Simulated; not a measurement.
Values are calculated unless marked as measured or tabulated.
Coulomb parameter of the 6d shell of the hassium ion Hs+ in the model configuration [Rn] 5f14 6d4 7s2 7p1, as a second difference U = [E(n + 0.25) + E(n - 0.25) - 2 E(n)] / (0.25)^2 with all orbitals relaxed. "Bare": the charge of the atom changes with n. "Screened": the 7p shell takes up the change at fixed total charge, which measures U(6d,6d) + U(7p,7p) - 2 U(6d,7p). Level of theory: scalar-relativistic Kohn-Sham, PBE, spin-unpolarised, spherical densities, finite nucleus; Fermi nuclear charge, rms radius 5.97 fm (estimated from 0.836 A^(1/3) + 0.57 fm) (a radial shooting solver on a logarithmic mesh with Libxc functionals).

case,configuration,E - E(n) (eV)
start,[Rn] 5f14 6d4 7s2 7p1,0.000
bare +0.25,[Rn] 5f14 6d4.25 7s2 7p1,-3.948
bare -0.25,[Rn] 5f14 6d3.75 7s2 7p1,4.558
screened +0.25,[Rn] 5f14 6d4.25 7s2 7p0.75,-2.088
screened -0.25,[Rn] 5f14 6d3.75 7s2 7p1.25,2.191

U(bare) = 9.762 eV, U(screened by 7p) = 1.643 eV, against the Slater integral F0(6d,6d) = 13.034 eV with frozen orbitals.

Timing: 5 timed runs behind this needed 0.18 s of wall time each, on one thread (processor not recorded).
